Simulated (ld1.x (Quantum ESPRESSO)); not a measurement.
Debugging a pseudopotential input (barium (Ba), ld1.x (Quantum ESPRESSO) 7.5)

Command:

```bash
ld1.x < Ba.in > Ba.out
```

Input:

```
&input
   title='Ba', zed=56., rel=2, dft='PZ', iswitch=3,
   config='[Xe] 5d0 6s0.5 6p0', rel_dist='average',
   nld=5, rlderiv=4.00, eminld=-5.0, emaxld=5.0, deld=0.02
 /
 &inputp
   pseudotype=3, lpaw=.true., tm=.true., lloc=-1, rcloc=2.95,
   nlcc=.true., new_core_ps=.true., rcore=2.00,
   which_augfun='SINC', rmatch_augfun=2.25,
   file_pseudopw='Ba.UPF', file_wfcaegen='ae.wfc', file_wfcncgen='nc.wfc', file_beta='beta', file_chi='chi', file_wfcusgen='us.wfc'
 /
6
5S  1  0   2.00   0.00  2.30  2.55  0.0
6S  2  0   0.50   0.00  2.30  2.55  0.0
5P  2  1   6.00   0.00  2.75  3.00  0.0
6P  3  1   0.00   0.00  2.75  3.00  0.0
5D  3  2   0.00   0.00  2.85  3.70  0.0
5D  3  2   0.00   4.15  2.85  3.70  0.0
 &test
   configts(1)='5s2 5p6 5d0 6s0.5 6p0'
 /
```

Output (end):

```

     Fully relativistic calculation: |psi|^2

     Wfc 5S LC norm =  0.99981941 SC norm =  0.00018058 missing  0.00000001
     Speed at rcutus      0.406 a.u.,  v/c =  0.002961,  (v/c)^2 = -0.00000877

     Wfc 6S LC norm =  0.99996734 SC norm =  0.00003116 missing  0.00000150
     Speed at rcutus      0.401 a.u.,  v/c =  0.002930,  (v/c)^2 =  0.00000858

     Wfc 5P LC norm =  0.99985876 SC norm =  0.00014122 missing  0.00000002
     Speed at rcutus      0.246 a.u.,  v/c =  0.001797,  (v/c)^2 = -0.00000323

     Wfc 5P LC norm =  0.99987007 SC norm =  0.00012986 missing  0.00000007
     Speed at rcutus      0.229 a.u.,  v/c =  0.001674,  (v/c)^2 = -0.00000280

     Wfc 6P LC norm =  0.99997622 SC norm =  0.00002357 missing  0.00000021
     Speed at rcutus      0.336 a.u.,  v/c =  0.002450,  (v/c)^2 =  0.00000600

     Wfc 6P LC norm =  0.99997743 SC norm =  0.00001995 missing  0.00000261
     Speed at rcutus      0.291 a.u.,  v/c =  0.002126,  (v/c)^2 =  0.00000452

     Wfc 5D LC norm =  0.99994344 SC norm =  0.00005652 missing  0.00000004
     Speed at rcutus      0.309 a.u.,  v/c =  0.002254,  (v/c)^2 =  0.00000508

     Wfc 5D LC norm =  0.99994505 SC norm =  0.00005345 missing  0.00000150
     Speed at rcutus      0.318 a.u.,  v/c =  0.002317,  (v/c)^2 =  0.00000537
      Wfc-us  5S rcutus= 2.521  Estimated cut-off energy=     8.61 Ry
      Wfc-us  6S rcutus= 2.521  Estimated cut-off energy=    17.30 Ry
      Wfc-us  5P rcutus= 3.003  Estimated cut-off energy=     9.56 Ry
      Wfc-us  5P rcutus= 3.003  Estimated cut-off energy=     9.47 Ry
      Wfc-us  6P rcutus= 3.003  Estimated cut-off energy=    17.91 Ry
      Wfc-us  6P rcutus= 3.003  Estimated cut-off energy=    17.64 Ry
      Wfc-us  5D rcutus= 3.668  Estimated cut-off energy=     8.69 Ry
      Wfc-us  5D rcutus= 3.668  Estimated cut-off energy=     8.68 Ry
      Wfc-us  5D rcutus= 3.668  Estimated cut-off energy=    14.48 Ry
      Wfc-us  5D rcutus= 3.668  Estimated cut-off energy=    14.37 Ry

     Required augmentation: SINC   radius:    2.250000

 %%%%%%%%%%%%%%%%%%%%%%%%%%%%%%%%%%%%%%%%%%%%%%%%%%%%%%%%%%%%%%%%%%%%%%%%%%%%%%
     Error in routine ld1_to_paw (1):
     Specified augmentation functions (SINC) not allowed or coded
 %%%%%%%%%%%%%%%%%%%%%%%%%%%%%%%%%%%%%%%%%%%%%%%%%%%%%%%%%%%%%%%%%%%%%%%%%%%%%%

     stopping ...
```

Question: This input was made by a single change from one that runs to its end. What was changed?

Answer: The change: augmentation shape typed as SINC. The program stops during the generation: "ld1_to_paw: Specified augmentation functions (SINC) not allowed or coded".

Of two timed runs behind this (1 unconverged or failed), the shorter lasted 0.22 s of wall time and the longer 2.8 s, on one thread (processor not recorded).
